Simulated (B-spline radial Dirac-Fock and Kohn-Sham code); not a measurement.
## Kohn-Sham estimates against Dirac-Fock for the levels of Cm²⁺

System: the Cm²⁺ ion, [Rn] 5f8.

The density-functional columns are spherical, spin-unpolarised Dirac-Kohn-Sham results without Breit or QED terms: −ε is minus the orbital energy of the initial state and ΔSCF the difference of two total energies. The reference in the last column comes from Dirac-Fock ΔSCF + Breit + QED. All numbers are from a B-spline atomic structure program, in eV; a selection of levels is shown. For the 1s level of heavy atoms much of the gap between ΔSCF and the reference is the Breit and QED part, -855.9 eV here; for other levels the error of the functional can be larger.

```
level    PBE −ε  PBE ΔSCF    LDA −ε  LDA ΔSCF  Dirac-Fock
    K  128371.1  129200.9  128278.6  129105.0    128247.8
   L1   24381.4   24540.2   24366.0   24525.1     24549.7
   L2   23575.9   23786.5   23567.9   23778.7     23670.0
   L3   18836.8   18994.8   18833.8   18992.0     18987.6
   M1    6247.8    6294.8    6243.6    6290.8      6362.8
   M2    5873.6    5925.1    5871.7    5923.4      5964.2
   M3    4769.4    4812.5    4768.9    4812.1      4864.2
   M4    4174.3    4227.0    4174.5    4227.3      4244.5
   M5    3955.8    4005.7    3956.1    4006.1      4029.5
   N1    1640.2    1660.4    1638.2    1658.5      1709.0
   N2    1467.9    1488.3    1467.0    1487.5      1526.4
   N3    1173.9    1192.0    1173.1    1191.2      1230.9
   N4     899.4     917.8     899.3     917.7       941.8
   N5     846.1     863.9     846.0     863.8       888.3
   N6     484.6     503.4     485.1     503.9       505.8
   N7     470.2     488.8     470.7     489.3       491.8
   O1     380.2     390.3     380.5     390.6       407.0
   O2     310.9     320.7     311.4     321.3       332.1
   O3     237.8     246.8     237.8     246.8       259.9
   O4     136.0     144.5     136.2     144.7       147.7
   O5     125.1     133.4     125.2     133.5       136.8
 O6,7     16.69     23.41     16.95     23.67       20.10
   P1     66.05     72.60     66.40     72.97       74.60
   P2     45.86     52.06     46.22     52.44       50.75
   P3     34.46     40.11     34.73     40.40       38.80
```

Task: Order the estimates of the K (1s) level by their distance from the Dirac-Fock value, nearest first.
A. LDA −ε
B. PBE ΔSCF
C. LDA ΔSCF
D. PBE −ε

Result: A (30.8 eV), D (123.3 eV), C (857.2 eV), B (953.1 eV).

An eigenvalue near the reference for a deep level is a cancellation of errors: it lacks relaxation, carries self-interaction and omits Breit and QED terms.

Values without a named source are computed, but for edge energies of neutral atoms, which are taken from tables.

One of the runs behind this took 18 s of wall time on one thread of Intel Xeon Platinum 8375C (Ice Lake). The host was shared with other jobs.
